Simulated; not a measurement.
Ideal-gas functions of GeH3O3 (`[OH][Ge]([OH])[OH]`) radical at 800 K and 1 bar, from a frequency run at PBE0-D4/def2-TZVP.

Molar mass 123.63 g/mol, point group C3 (symmetry number 3), electronic degeneracy 2, moments of inertia 85.98, 85.984, 145.533 u Å². Harmonic wavenumbers (cm⁻¹, unscaled): 88, 88, 140, 251, 251, 268, 677, 700, 700, 875, 890, 890, 3876, 3876, 3877.

Use S(trans) = R[1.5 ln M + 2.5 ln T − 1.1517]; rotational temperatures θ = 24.2544 K / I; S(rot) = R[ln(√π/σ · √(T³/θAθBθC)) + 1.5]; for each mode x = 1.438777 ν̃/T, S = R[x/(eˣ − 1) − ln(1 − e⁻ˣ)] and H = RT x/(eˣ − 1); 1 cm⁻¹ = 0.0119627 kJ/mol; R = 8.31446 J/(mol·K).

Question: By hand: the entropy, in J/(mol·K).

Answer: Translation 189.5. Rotation: θ = 0.2821, 0.2821, 0.1667 K, giving 109.4. Vibration, mode by mode: 23.65, 23.65, 19.80, 15.00, 15.00, 14.46, 7.17, 6.93, 6.93, 5.35, 5.24, 5.24, 0.06, 0.06, 0.06, in all 148.6. Electronic 5.8. Sum 453.3 J/(mol·K).

Question: By hand: H − E and G − E in kJ/mol, counted from the electronic energy.

Answer: Zero-point energy ½ × 17447 × 0.0119627 = 104.4; thermal vibration 52.1; translation, rotation and pV give 4 RT = 26.6. H − E = 183.1 kJ/mol, and G − E = 183.1 − 800 × 453.3/1000 = -179.5 kJ/mol.

Vibration gives 33 % of the entropy, 67.1 J/(mol·K) of it from the modes under 150 cm⁻¹: soft modes count most, and the harmonic formula is weakest for them. The sum counts one conformer and one mirror image; others add a mixing term.

Wall-clock times of runs on this molecule (7 atoms): PBE0-D4/def2-TZVP relaxation, 13 s; PBE0-D4/def2-TZVP vibrational analysis, 29 s. They ran on 4 threads (processor not recorded). The program was a development build.
